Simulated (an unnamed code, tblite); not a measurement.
Cost and result up the ladder for InMe2(OiPr) (C₅H₁₃InO) (20 atoms). Total charge 0; singlet. Geometry: PBE-D4/def2-SVP.

```xyz
20

In    1.1880   -0.9100    0.7483
C     1.7011   -1.0700    2.8458
H     1.2326   -0.2209    3.3776
H     2.7989   -1.0432    2.9850
H     1.3139   -2.0228    3.2567
C     1.6629   -1.8236   -1.1685
H     2.4396   -2.6036   -1.0603
H     2.0223   -1.0362   -1.8597
H     0.7434   -2.2725   -1.5923
O    -0.1586    0.6257    0.5673
C    -0.8074    0.9460   -0.6473
C    -1.1154    2.4462   -0.6486
C    -2.0803    0.1061   -0.8140
H    -0.1482    0.7344   -1.5322
H    -1.7763    2.6952    0.2075
H    -1.6169    2.7633   -1.5864
H    -0.1802    3.0296   -0.5346
H    -1.8337   -0.9762   -0.8493
H    -2.7572    0.2717    0.0499
H    -2.6286    0.3609   -1.7451
```

The unnamed code on 4 threads of Arm Neoverse V2 on a shared host; xTB runs through tblite. Times are rough, summed over both states, and most runs start from the orbitals of an earlier one. No level here is sound enough to serve as a yardstick. The other state is a doublet.

In the def2 sets In takes a core potential; there is no spin–orbit coupling. The xTB rows come from tblite. HOMO above LUMO, or a gap near zero within one spin, warns that the state may not be the lowest or that an electron is smeared out.

Raw xTB energies of ions are shifted by several eV.

```csv
level,functions,vertical IE (eV),remarks
PBE-D4/def2-TZVP,314,8.41,gap within one spin near zero (+1 doublet)
GFN2-xTB,46,12.75,–
GFN1-xTB,59,13.31,–
BLYP-D4/def2-TZVP (with forces),314,8.34,gap within one spin near zero (+1 doublet)
```

**Question.** Estimate how long each takes.

**Answer.** PBE-D4/def2-TZVP 22 s; BLYP-D4/def2-TZVP (with forces) 24 s. On shared hardware such times vary by a factor of up to 3.

Wall times with 20 atoms in the input: PBE-D4/def2-TZVP single point in the unnamed code (2 runs), 3.5 to 19 s each on 4 threads; BLYP-D4/def2-TZVP single point in the unnamed code (2 runs), 4.6 to 19 s each on 4 threads. They ran on Arm Neoverse V2. Each time covers all that its run computed. The machines were shared, and the unnamed code was a development build.
